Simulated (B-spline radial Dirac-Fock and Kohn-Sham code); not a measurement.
# Satellites and hypersatellites of the K lines of Cm

System: the free curium atom, configuration [Rn] 5f8 7s2 (not the ground configuration).

These are calculated numbers from a radial B-spline solver; the model is relaxed Dirac-Fock hole states (ΔSCF) with Breit and QED corrections and a finite nucleus. Each two-hole energy is an average over J within one jj subconfiguration, not an observable level; in light atoms, where LS coupling holds, the j-resolved values are not observed lines, and for a K spectator the Kα1 hypersatellite is nearly forbidden. No correlation.

Lines without a spectator: Kα2 (K-L2) 104577.7 eV, Kα1 (K-L3) 109260.2 eV, Kβ3 (K-M2) 122283.5 eV, Kβ1 (K-M3) 123383.5 eV. Shifts in eV with one spectator hole (a dash: not computed, or left out as unreliable):

| spectator hole | Kα2 | Kα1 | Kβ3 | Kβ1 |
| --- | --- | --- | --- | --- |
| K (1s) | +1515.5 | +1726.4 | +1992.5 | +2043.5 |
| L2 (2p1/2) | +219.7 | +325.5 | – | +548.0 |
| L3 (2p3/2) | +114.7 | +145.0 | +323.2 | – |
| M2 (3p1/2) | – | +57.1 | +94.1 | +113.3 |
| M3 (3p3/2) | +20.00 | – | +62.3 | +66.5 |
| M4 (3d3/2) | +5.50 | +3.60 | – | – |
| M5 (3d5/2) | -1.01 | +5.19 | – | – |
